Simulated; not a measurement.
Reactions of AlFH$_{2}$S (`[F][AlH][SH]`).

Computed with an electronic-structure code on PBE0-D4/def2-TZVP structures; ΔE is electronic, products minus reactants. CCSD(T)/CBS is the MP2 limit (def2-TZVPP, def2-QZVPP) plus CCSD(T) − MP2 in def2-TZVPP, frozen cores. This one scheme is used for every species. DFT in def2-TZVPP. For Br, Ge outer-core shells are correlated without core-valence functions, which leaves a few kJ/mol of doubt a bond. Scalar relativity is left out up to krypton. Each species was taken in one conformer, which may not be the lowest.

```tsv
reaction	B2PLYP (kJ/mol)	r2SCAN-D4 (kJ/mol)	PBE-D4 (kJ/mol)	PBE0-D4 (kJ/mol)	CCSD(T)/CBS(def2) (kJ/mol)
`[F][AlH][SH]` + `[NH2][Al]([OH])[CH2][SiH3]` → `[F][AlH][CH2][SiH3]` + `[NH2][Al]([OH])[SH]`	5	6	7	6	6
`[F][AlH][SH]` + `FCN[SiH3]` → `[F][AlH][NH][SiH3]` + `FCS`	19	21	23	25	18
`[F][AlH][SH]` + `CBCOC` → `CO[CH2][AlH][F]` + `CBS`	48	48	39	47	50
`[F][AlH][SH]` + `C[SiH2]CBr` → `C[SiH2][CH2][AlH][SH]` + `FBr`	357	348	325	340	359
`[F][AlH][SH]` + `C[NH][GeH2][OH]` → `C[NH][AlH][SH]` + `[OH][GeH2][F]`	35	32	32	34	42
`[F][AlH][SH]` + `CN[SiH3]` → `C[N]([SiH3])[AlH][F]` + H₂S	16	18	20	21	15
`[F][AlH][SH]` + `C=NC(=N)OC` → `C[O][Al]([F])[SH]` + `C=NC=N`	-133	-122	-115	-118	-132
```

Largest T1 diagnostic: 0.014, for `C=NC(=N)OC`.

Wall times of runs on species here (2 to 14 atoms): PBE-D4/def2-TZVPP single point (22 runs), 0.2 to 6.5 s each; PBE0-D4/def2-TZVP vibrational analysis (16 runs), 2.9 s to 5.3 min each. They ran on 2 to 4 threads of various AMD EPYC, Arm Neoverse and Intel Xeon processors (where recorded). Some hosts were shared with other jobs. The program was a development build.
